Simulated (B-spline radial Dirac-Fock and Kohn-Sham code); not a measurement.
**Form factor and incoherent scattering function of At⁸⁰⁺**

System: the At⁸⁰⁺ ion in the configuration [He] 2s2 2p1.

Model: relativistic Hartree-Fock (Dirac-Fock) wave functions, averaged over the configuration. Program: a B-spline atomic structure program. f₀ is the Fourier transform of the spherical electron density, S the Waller-Hartree incoherent function, and s = sin θ/λ.

```tsv
s (Å⁻¹)	f₀	S
0	5.000	0.000
0.05	5.000	0.000
0.1	4.999	0.002
0.15	4.998	0.004
0.2	4.996	0.007
0.25	4.994	0.010
0.3	4.991	0.015
0.35	4.988	0.020
0.4	4.984	0.026
0.45	4.980	0.033
0.5	4.975	0.041
0.6	4.965	0.059
0.7	4.952	0.080
0.8	4.937	0.104
0.9	4.921	0.131
1	4.902	0.161
1.1	4.882	0.194
1.2	4.861	0.229
1.4	4.812	0.307
1.6	4.757	0.395
1.8	4.695	0.491
2	4.628	0.594
2.5	4.439	0.876
3	4.226	1.178
3.5	3.996	1.483
4	3.758	1.778
5	3.284	2.302
6	2.850	2.713
```

f₀ starts at the number of electrons, 5. The sum of ⟨r²⟩ over the electrons is 0.01345 bohr².

Values without a named source are computed, but for edge energies of neutral atoms, which are taken from tables.
